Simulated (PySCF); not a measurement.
Ground-state electric properties of a mixed set of molecules.

All values: PBE0/def2-SVPD (PySCF) at PBE0-D3(BJ)/def2-SVP geometries, gas phase, one conformer each. Core orbitals are frozen in the response; Δα² is half the sum of the squared differences of the principal polarisabilities. The calculation is non-relativistic, for selenium too.

**Question.** Rank by mean static polarisability, lowest first.
A. `C(#CCCC=C)C#C`
B. `CCCN(C)C`
C. `CC(C)N(C)C`
D. `CC(F)=[Se]`
E. `C1COCO1`
F. `COCC=O`

**Answer.** E (6.46 Å³), F (6.81 Å³), D (8.26 Å³), C (10.81 Å³), B (11.05 Å³), A (15.61 Å³).

**Question.** Rank by dipole moment, highest first.
A. `CC(F)=[Se]`
B. `[OH:1][CH:2]1[CH2:3][O:4][CH2:5]1` with H–O1–C2–C3 50°, O1–C2–C3–O4 -131°, C2–C3–O4–C5 10°, C3–O4–C5–C2 -10°, O1–C2–C5–O4 131°
C. `[CH3:1][O:2][CH2:3][CH:4]=[O:5]` with C1–O2–C3–C4 -76°, O2–C3–C4–O5 162° (methoxyacetaldehyde)
D. `[CH3:1][CH2:2][CH2:3][N:4]([CH3:5])[CH3:6]` with C1–C2–C3–N4 -173°, C2–C3–N4–C5 -66°
E. `[CH2:1]1[CH2:2][O:3][CH2:4][O:5]1` with O5–C1–C2–O3 -37°, C1–C2–O3–C4 28°, C2–O3–C4–O5 -9°, O3–C4–O5–C1 -15°

**Answer.** A (2.44 D), C (2.13 D), E (1.18 D), B (0.64 D), D (0.39 D).

**Question.** Rank by HOMO energy, lowest first.
A. `CCCN(C)C`
B. `C(=[Se])(F)C`
C. `O1CC(C1)O`
D. `CC(C)N(C)C`
E. `C(#CCCC=C)C#C`

**Answer.** C (-7.54 eV), E (-7.15 eV), B (-6.72 eV), A (-6.07 eV), D (-5.89 eV).

All values together:

| SMILES | formula | μ (D) | HOMO (eV) | LUMO (eV) | α (Å³) | Δα (Å³) | electrons | α per electron (Å³) | ΔSCF removal energy (eV) |
| --- | --- | --- | --- | --- | --- | --- | --- | --- | --- |
| CC(F)=[Se] | C2H3FSe | 2.44 | -6.72 | -2.36 | 8.26 | 4.37 | 58 | 0.142 | 9.01 |
| C1COCO1 | C3H6O2 | 1.18 | -7.43 | 0.72 | 6.46 | 1.31 | 40 | 0.162 | 9.72 |
| C#CC#CCCC=C | C8H8 | 1.13 | -7.15 | -0.62 | 15.61 | 16.06 | 56 | 0.279 | – |
| COCC=O | C3H6O2 | 2.13 | -7.43 | -1.15 | 6.81 | 1.78 | 40 | 0.170 | 9.65 |
| CCCN(C)C | C5H13N | 0.39 | -6.07 | 0.78 | 11.05 | 2.42 | 50 | 0.221 | 8.05 |
| OC1COC1 | C3H6O2 | 0.64 | -7.54 | 0.47 | 6.53 | 0.87 | 40 | 0.163 | 9.88 |
| CC(C)N(C)C | C5H13N | 0.49 | -5.89 | 0.68 | 10.81 | 1.31 | 50 | 0.216 | 7.83 |

Conformers: `[CH2:1]1[CH2:2][O:3][CH2:4][O:5]1` with O5–C1–C2–O3 -37°, C1–C2–O3–C4 28°, C2–O3–C4–O5 -9°, O3–C4–O5–C1 -15°; `[CH:1]#[C:2][C:3]#[C:4][CH2:5][CH2:6][CH:7]=[CH2:8]` with C4–C5–C6–C7 179°, C5–C6–C7–C8 119°; `[CH3:1][O:2][CH2:3][CH:4]=[O:5]` with C1–O2–C3–C4 -76°, O2–C3–C4–O5 162°; `[CH3:1][CH2:2][CH2:3][N:4]([CH3:5])[CH3:6]` with C1–C2–C3–N4 -173°, C2–C3–N4–C5 -66°; `[OH:1][CH:2]1[CH2:3][O:4][CH2:5]1` with H–O1–C2–C3 50°, O1–C2–C3–O4 -131°, C2–C3–O4–C5 10°, C3–O4–C5–C2 -10°, O1–C2–C5–O4 131°; `[CH3:1][CH:2]([CH3:3])[N:4]([CH3:5])[CH3:6]` with C1–C2–N4–C5 -73°.

A dash marks a removal energy that wasn't run or isn't settled.

**Question.** By how much does the ΔSCF value exceed −ε(HOMO) over the species that have both?

**Answer.** By 1.95 to 2.34 eV, 2.18 eV on average, over 6 species.

Time and hardware: 7 timed runs behind this (TDDFT PBE0/def2-SVPD; inputs of 7 to 19 atoms) took 22 to 62 s of wall time each (median 43 s), on one thread (processor not recorded).
